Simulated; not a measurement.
Reactions of CH$_{7}$SSbSi, SMILES `[SiH3][CH](S)[SbH2]`.

Calculated with an electronic-structure code (gas phase, PBE0-D4/def2-TZVP geometries, no zero-point term in ΔE). CCSD(T)/CBS adds triple-zeta CCSD(T) − MP2 to the extrapolated MP2 energy (def2 sets, frozen cores). This one scheme is used for every species. DFT in def2-TZVPP. Elements past krypton have def2 core potentials. For Sb outer-core shells are correlated without core-valence functions, which leaves a few kJ/mol of doubt a bond. Scalar relativity is left out up to krypton. One conformer a species, not always the lowest.

| reaction | PBE0-D4 (kJ/mol) | B2PLYP (kJ/mol) | ωB97M-V (kJ/mol) | CCSD(T)/CBS(def2) (kJ/mol) |
| --- | --- | --- | --- | --- |
| `[SiH3][CH](S)[SbH2]` + `C[CH2][AlH][AlH2]` → `C[CH2][AlH][AlH][SiH3]` + `S[CH2][SbH2]` | -19 | -13 | -5 | -7 |
| `[SiH3][CH](S)[SbH2]` + `C[SiH2]N` → `C[SiH2]N[SiH3]` + `S[CH2][SbH2]` | -49 | -58 | -53 | -51 |
| `[SiH3][CH](S)[SbH2]` + `SS` → `[SiH3]SS` + `S[CH2][SbH2]` | -55 | -58 | -53 | -51 |
| `[SiH3][CH](S)[SbH2]` + `OC(F)F` → `FC(F)O[SiH3]` + `S[CH2][SbH2]` | -67 | -85 | -77 | -74 |
| `[SiH3][CH](S)[SbH2]` + `CBCF` → `CB[CH2][SbH2]` + `FC([SiH3])S` | -36 | -35 | -34 | -33 |
| `[SiH3][CH](S)[SbH2]` + `C=C=N` → `C=C=[N][SbH2]` + `[SiH3]CS` | -25 | -36 | -27 | -21 |
| `[SiH3][CH](S)[SbH2]` + HCl → `[Cl][SbH2]` + `[SiH3]CS` | -83 | -89 | -85 | -75 |
| `[SiH3][CH](S)[SbH2]` + CH₃SH → `C[S][SbH2]` + `[SiH3]CS` | -67 | -67 | -64 | -59 |
| `[SiH3][CH](S)[SbH2]` + `[OH][Zn][O][SiH3]` → `[SiH3][O][Zn][O][SiH3]` + `S[CH2][SbH2]` | -94 | -111 | -102 | -101 |
| `[SiH3][CH](S)[SbH2]` + `O[SiH3]` → `[SiH3][O][SbH2]` + `[SiH3]CS` | -23 | -35 | -30 | -23 |

Largest T1 diagnostic: 0.016, for `[OH][Zn][O][SiH3]`.

Wall-clock times of runs on species here (2 to 15 atoms): PBE0-D4/def2-TZVPP single point (24 runs), 0.2 to 6 s each on 2 to 4 threads, plus one NVIDIA H100 GPU for one of the runs; PBE0-D4/def2-TZVP vibrational analysis (22 runs), 1.5 s to 4.2 min each on 2 to 4 threads, plus one NVIDIA H100 GPU for one of the runs. They ran on various AMD EPYC, Arm Neoverse and Intel Xeon processors (where recorded). Some hosts and some GPUs were shared with other jobs. The program was a development build.
